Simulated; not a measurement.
Question: Coulomb parameter of the 4f shell of the ytterbium ion Yb2+ in the model configuration [Xe] 4f12.5 6s1.5, as a second difference U = [E(n + 0.5) + E(n - 0.5) - 2 E(n)] / (0.5)^2 with all orbitals relaxed. "Bare": the charge of the atom changes with n. "Screened": the 6s shell takes up the change at fixed total charge, which measures U(4f,4f) + U(6s,6s) - 2 U(4f,6s). Calculated with a radial shooting solver on a logarithmic mesh with Libxc functionals: Dirac Kohn-Sham, LDA (Slater exchange, Perdew-Wang correlation), spin-unpolarised, spherical densities, finite nucleus; open shells are shared between the two j in proportion to 2j + 1; Fermi nuclear charge, rms radius 5.3108 fm. Estimate both.

Answer: U(bare) = 19.539 eV, U(screened by 6s) = 8.565 eV.

Run times: 5 timed runs behind this needed 0.11 to 0.12 s of wall time each (median 0.11 s), on one thread (processor not recorded).
